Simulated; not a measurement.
Values are calculated unless marked as measured or tabulated.
Er XI, configuration [Kr] 4d10 4f6 5s2 5p4 (not the ground configuration). Level of theory: scalar-relativistic Kohn-Sham, r2SCAN, spin-polarised, spherical densities, finite nucleus; open shells are filled with parallel spins first (spin-orbit coupling, left out, can overturn this in heavy ions); meta-GGA in the generalised Kohn-Sham scheme; Fermi nuclear charge, rms radius 5.2516 fm (a radial shooting solver on a logarithmic mesh with Libxc functionals).

Normalised radial functions P(r) = r R(r), r in bohr:

| r | 4d up | 5s down | 4f up |
|---|---|---|---|
| 0.003256 | 0.0003 | 0.1375 | 0.0000 |
| 0.004274 | 0.0006 | 0.1601 | 0.0000 |
| 0.00561 | 0.0014 | 0.1808 | 0.0000 |
| 0.007364 | 0.0028 | 0.1955 | 0.0000 |
| 0.009589 | 0.0058 | 0.1981 | 0.0000 |
| 0.01259 | 0.0118 | 0.1806 | 0.0001 |
| 0.01652 | 0.0239 | 0.1335 | 0.0003 |
| 0.02169 | 0.0470 | 0.0502 | 0.0009 |
| 0.02846 | 0.0898 | -0.0674 | 0.0024 |
| 0.03736 | 0.1643 | -0.1989 | 0.0062 |
| 0.04904 | 0.2841 | -0.2977 | 0.0152 |
| 0.06386 | 0.4500 | -0.2987 | 0.0350 |
| 0.08382 | 0.6549 | -0.1476 | 0.0777 |
| 0.11 | 0.8294 | 0.1376 | 0.1614 |
| 0.1444 | 0.8506 | 0.4039 | 0.3086 |
| 0.1895 | 0.5764 | 0.4088 | 0.5339 |
| 0.2488 | -0.0392 | 0.0320 | 0.8223 |
| 0.324 | -0.7987 | -0.4770 | 1.1028 |
| 0.4252 | -1.3849 | -0.6447 | 1.2894 |
| 0.5582 | -1.4596 | -0.1546 | 1.2696 |
| 0.7326 | -1.0670 | 0.6613 | 1.0377 |
| 0.9616 | -0.5464 | 1.1484 | 0.6913 |
| 1.262 | -0.1884 | 1.0001 | 0.3597 |
| 1.644 | -0.0419 | 0.5291 | 0.1388 |
| 2.157 | -0.0047 | 0.1560 | 0.0334 |
| 2.832 | -0.0002 | 0.0229 | 0.0043 |
| 3.717 | 0.0000 | 0.0014 | 0.0003 |

4d up: eigenvalue -378.62 eV, 1 radial node at r = 0.245 bohr, <r> = 0.562 bohr, 90 % of the charge inside 0.836 bohr. 5s down: eigenvalue -215.32 eV, 4 radial nodes at r = 0.0246, 0.0974, 0.253, 0.589 bohr, <r> = 1.09 bohr, 90 % of the charge inside 1.53 bohr. 4f up: eigenvalue -206.53 eV, 0 radial nodes, <r> = 0.616 bohr, 90 % of the charge inside 0.978 bohr.

Timing: the calculation behind this needed 0.35 s (wall time) on one thread (processor not recorded).
